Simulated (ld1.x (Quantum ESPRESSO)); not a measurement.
LDA (PZ) TM dataset for lutetium, scalar-relativistic all-electron reference.

ld1.x (Quantum ESPRESSO) 7.5 input, shortened:

```
&input
   title='Lu', zed=71., rel=1, dft='PZ', iswitch=3,
   config='[Xe] 4f14 5d1 6s2 6p0'
 /
 &inputp
   pseudotype=2, tm=.true., lloc=-2, rcloc=2.00,
   nlcc=.true., new_core_ps=.true., rcore=0.65
 /
4
5S  1  0   2.00   0.00  1.80  1.80  0.0
5P  2  1   6.00   0.00  1.80  1.80  0.0
5D  3  2   1.00   0.00  2.85  2.85  0.0
4F  4  3  14.00   0.00  1.05  1.05  0.0
 &test
   configts(1)='4f14 5s2 5p6 5d1 6s2 6p0'
 /
```

Occupied shells without a wave of their own: 6s. They enter only through the test configuration that unscreens the potential, and ld1.x also counts them in the model core charge.

Does the generator finish with these settings?

Yes, a potential is produced.

Estimate the cutoffs (Ry, on a coarse ladder) from which the occupation-weighted sum of valence levels, in a spherical-Bessel basis at the reference potential, stays within 10 and 1 mRy of its value at 400 Ry.

over 300 Ry and over 300 Ry.

What does a ghost test show?

No extra level below or beside the all-electron valence levels (s, p, d, f tested).

Which valence shell sets the plane-wave cutoff?

4f: its level needs over 300 Ry to come within 1 mRy, against 55 Ry for 5s.

Its largest configuration-test error is -1599 meV (4f14 5s2 5p6 5d1 6s0 6p1), which is poor. 3 of 9 tests not solved or not reliable. Not counted: 4f14 5s2 5p6 5d1 6s0 6p0 (solver errors, printed error -2.3 eV); 4f14 5s2 5p6 5d0 6s0 6p0 (solver errors, printed error -3.5 eV).

ld1.x takes every shell without a wave as core, so the model core holds the 6s electrons as well and exchange and correlation see them twice. This cancels in the reference configuration, but the file is broken for other ones, and its errors say nothing about a proper core correction.

The run behind this needed 4.3 s (wall time) on one thread (processor not recorded).
